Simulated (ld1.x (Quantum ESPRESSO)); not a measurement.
## Pseudopotential generation for Be (Z = 4): ultrasoft, LDA (PZ), non-relativistic.

* Element: beryllium (Be)
* Generator: ld1.x (Quantum ESPRESSO) 7.5
* Type: ultrasoft
* Functional: LDA (PZ)
* Relativity: non-relativistic
* Frozen core: [He]
* Valence charge: 2
* Reference configuration: 2s1.5 2p0 (charge +0.5)
* Partial waves: 2s (bound): rcut 0.40, rcutus 0.55 bohr; 2s channel at -0.05 Ry: rcut 0.40, rcutus 0.55 bohr; 2p (bound, empty): rcut 3.20, rcutus 3.80 bohr; 2p channel at 2.75 Ry: rcut 3.20, rcutus 3.80 bohr; 3d channel at 0.35 Ry: rcut 3.15, rcutus 3.30 bohr
* Local potential: all-electron potential smoothed inside 3.55 bohr (lloc = -2)
* Core correction: Bessel-smoothed model core, default radius (core density twice the valence density)
* Augmentation charge: PSQ, radius 0.30 bohr

(1) Does this generation succeed?

Answers

(1) No. ld1.x (Quantum ESPRESSO) 7.5 stopped with "run_pseudo: Errors in PS-KS equation": the pseudo-atom solver did not find the valence states with the expected number of nodes, which is the usual sign of a ghost state. The 2s radius of 0.55 bohr lies inside the outermost node of the all-electron wave at 0.60 bohr. Before that it printed "Warning: n=1, l=0 expected 0 nodes, found 1".

Timing: the run behind this lasted 0.21 s of wall time on one thread (processor not recorded).
